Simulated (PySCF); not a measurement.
One of the candidates below gave these computed data.

All candidates are C6H10S.

| technique | computed result |
| --- | --- |
| UV, first state | lowest singlet excitation: 5.18 eV (239 nm, f = 0.007) [TDDFT PBE0/def2-SVPD] |
| Polarisability | 94.4 au [PBE0/def2-SVPD] |
| 13C NMR | chemical shifts (computed TMS as zero) by class: 87.5 (1 C), 81.1 (1 C), 29.6 (1 C), 22.3 (1 C), 16.2 (1 C), 4.8 (1 C) ppm [GIAO PBE0/pcSseg-1] |
| Rotational structure | rotational constants A, B, C: 3.341, 1.128, 0.970 GHz [GFN2-xTB] |
| 1H NMR | chemical shifts (computed TMS as zero) by class: 3.27 (2 H), 2.71 (2 H), 2.06 (3 H), 1.23 (3 H) ppm [GIAO PBE0/pcSseg-1] |
| Triplet | lowest triplet excitation (Tamm–Dancoff): 4.64 eV [TDA PBE0/def2-SVPD] |
| NMR, other nuclei | isotropic shieldings of nuclei other than C and H, by class: 451 (1 S) ppm [GIAO PBE0/pcSseg-1] |

Gas-phase values; electronic properties from PySCF, density fitting. Levels stand in brackets. The structure is a single GFN2-xTB conformer in the gas phase; no vibrational or solvent corrections. GFN2-xTB frequencies show an imaginary mode (34i cm⁻¹), so this geometry is no minimum at that level. Each NMR value is the plain mean over a class of atoms that symmetry, rotation or inversion makes alike.

Problem. Which candidate is it?
A. `C=C(C)CC(C)=S`
B. `CC#CCSCC`
C. `CS/C=C\C1CC1`
D. `C=CCC1CSC1`

Solution. B. It is `CC#CCSCC`. Numbering: `[CH3:1][C:2]#[C:3][CH2:4][S:5][CH2:6][CH3:7]`. Its formula, C6H10S, gives 2 degrees of unsaturation: 0 rings and 2 π bonds in the structure found. 6 carbons fall into 6 classes; from least to most shielded: alkyne carbon [C2] (87.5 ppm), alkyne carbon [C3] (81.1 ppm), sp3 carbon bound to sulfur [C6] (29.6 ppm), sp3 carbon bound to sulfur [C4] (22.3 ppm), methyl carbon [C7] (16.2 ppm), propargylic carbon [C1] (4.8 ppm). Hydrogen classes from least to most shielded: 2 H on an sp3 carbon bound to sulfur, C4 (3.27 ppm, a mean of values up to 0.7 ppm apart in this geometry), 2 H on an sp3 carbon bound to sulfur, C6 (2.71 ppm, a mean of values up to 0.9 ppm apart in this geometry), 3 H on a propargylic carbon, C1 (2.06 ppm), 3 H on a methyl carbon, C7 (1.23 ppm). The other shieldings belong to: 451 ppm, sulfide sulfur [S5]. The optimised geometry has point group C1 and is an asymmetric top.

The others, at the same levels:
- `CS/C=C\C1CC1` fails: it has 5 carbon classes against 6; its computed 13C shifts are 135.5 (1 C), 134.0 (1 C), 21.4 (1 C), 15.9 (1 C), 9.2 (2 C) ppm, 1H shifts are 5.53 (1 H), 4.96 (1 H), 2.25 (3 H), 1.47 (1 H), 0.80 (2 H), 0.27 (2 H) ppm and lowest triplet excitation (Tamm–Dancoff) is 3.67 eV (against 4.64 eV).
- `C=CCC1CSC1` fails: it has 5 carbon classes against 6; its computed 13C shifts are 144.1 (1 C), 123.7 (1 C), 48.8 (1 C), 39.0 (1 C), 35.7 (2 C) ppm, 1H shifts are 5.77 (1 H), 5.44 (1 H), 5.29 (1 H), 3.18 (2 H), 3.13 (1 H), 3.04 (2 H), 2.18 (2 H) ppm and lowest singlet excitation is 4.63 eV (268 nm, f = 0.000) (against 5.18 eV).
- `C=C(C)CC(C)=S` fails: its computed 13C shifts are 278.7 (1 C), 154.8 (1 C), 120.9 (1 C), 68.5 (1 C), 41.8 (1 C), 23.6 (1 C) ppm, 1H shifts are 5.35 (1 H), 5.32 (1 H), 3.91 (2 H), 3.06 (3 H), 1.84 (3 H) ppm and rotational constant A is 3.649 GHz (against 3.341 GHz).

Each candidate is one conformer, not necessarily the lowest. The conformers computed, where there is a choice (atom-mapped SMILES and torsion angles):
- `[CH3:1][C:2]#[C:3][CH2:4][S:5][CH2:6][CH3:7]`: C3–C4–S5–C6 -57°, C4–S5–C6–C7 -74°
- `[CH3:1][S:2]/[CH:3]=[CH:4]\[CH:5]1[CH2:6][CH2:7]1`: C1–S2–C3–C4 180°, C3–C4–C5–C6 -145°
- `[CH2:1]=[CH:2][CH2:3][CH:4]1[CH2:5][S:6][CH2:7]1`: C1–C2–C3–C4 -118°, C2–C3–C4–C5 178°
- `[CH2:1]=[C:2]([CH3:3])[CH2:4][C:5]([CH3:6])=[S:7]`: C1–C2–C4–C5 106°, C2–C4–C5–C6 -63°

Wall times with 17 atoms in the input: PBE0/pcSseg-1 NMR shielding (4 runs), 18 to 84 s each; TDDFT PBE0/def2-SVPD (3 runs), 24 s to 1.8 min each. They ran on one thread of various Arm Neoverse and Intel Xeon processors (where recorded). Each time covers all that its run computed. Some hosts were shared, so the times are rough.
